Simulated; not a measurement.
Species: Bi2+. Configuration: [Xe] 4f14 5d10 6p3 (not the ground configuration).

Method: Dirac Kohn-Sham, PBE, spin-unpolarised, spherical densities, finite nucleus; open shells are shared between the two j in proportion to 2j + 1; Fermi nuclear charge, rms radius 5.5211 fm; computed with a radial shooting solver on a logarithmic mesh with Libxc functionals.

Energy parts (eV):
total: -587035.69
kinetic: 685650.77
electron-nucleus: -1485938.52
Hartree: 224078.20
exchange-correlation: -10826.13

Orbitals (lengths in bohr, moments of r in powers of bohr; <r^-3> diverges for s and p1/2; r(max) is where P^2 peaks):
\begin{tabular}{lrrrrrrr}
orbital & occ. & eigenvalue (eV) & r(max) & <1/r> & <r^2> & <r^-3> & small-component weight \\ \hline
1s1/2 & 2 & -90472.57 & 0.009661 & 103.2 & 0.0003465 & - & 1.00e-01 \\
2s1/2 & 2 & -16259.40 & 0.05643 & 25.57 & 0.005190 & - & 2.32e-02 \\
2p1/2 & 2 & -15630.14 & 0.04119 & 25.54 & 0.003643 & - & 2.33e-02 \\
2p3/2 & 4 & -13310.73 & 0.04902 & 20.24 & 0.004823 & 24410 & 2.05e-02 \\
3s1/2 & 2 & -3940.346 & 0.1588 & 9.375 & 0.03361 & - & 7.84e-03 \\
3p1/2 & 2 & -3654.248 & 0.1478 & 9.289 & 0.03049 & - & 7.79e-03 \\
3p3/2 & 4 & -3134.943 & 0.1636 & 7.903 & 0.03680 & 5794 & 6.95e-03 \\
3d3/2 & 4 & -2663.375 & 0.1269 & 7.803 & 0.02802 & 1019 & 6.84e-03 \\
3d5/2 & 6 & -2553.264 & 0.1312 & 7.497 & 0.02972 & 826.8 & 6.61e-03 \\
4s1/2 & 2 & -920.5377 & 0.3564 & 3.986 & 0.1606 & - & 2.71e-03 \\
4p1/2 & 2 & -795.7910 & 0.3537 & 3.878 & 0.1625 & - & 2.62e-03 \\
4p3/2 & 4 & -667.8147 & 0.3855 & 3.399 & 0.1933 & 1435 & 2.29e-03 \\
4d3/2 & 4 & -464.2495 & 0.3763 & 3.204 & 0.1999 & 229.8 & 2.09e-03 \\
4d5/2 & 6 & -440.3578 & 0.3859 & 3.097 & 0.2105 & 182.1 & 2.01e-03 \\
4f5/2 & 6 & -176.2223 & 0.3399 & 2.766 & 0.2291 & 40.65 & 1.65e-03 \\
4f7/2 & 8 & -170.7310 & 0.3444 & 2.725 & 0.2355 & 38.47 & 1.62e-03 \\
5s1/2 & 2 & -178.1565 & 0.7720 & 1.668 & 0.7749 & - & 7.45e-04 \\
5p1/2 & 2 & -134.8587 & 0.8073 & 1.548 & 0.8819 & - & 6.57e-04 \\
5p3/2 & 4 & -110.1851 & 0.8832 & 1.373 & 1.067 & 273.0 & 5.55e-04 \\
5d3/2 & 4 & -49.4560 & 1.014 & 1.100 & 1.641 & 30.26 & 3.70e-04 \\
5d5/2 & 6 & -46.3871 & 1.044 & 1.061 & 1.753 & 23.42 & 3.48e-04 \\
6p1/2 & 1 & -22.9435 & 2.085 & 0.5367 & 6.360 & - & 9.81e-05 \\
6p3/2 & 2 & -20.0296 & 2.314 & 0.4804 & 7.740 & 31.96 & 8.07e-05 \\
\end{tabular}

The highest occupied level is 6p3/2 at -20.030 eV. Summed over all electrons, <r^2> = 53.85 bohr^2, which gives a Langevin (diamagnetic) susceptibility term of -42.6 x 10^-6 cm^3/mol. The electron density at the nucleus is 2.968e+06 e/bohr^3. The density falls to 0.001 e/bohr^3 at r = 4.20 bohr.

The calculation behind this needed 0.19 s of wall time on one thread (processor not recorded).
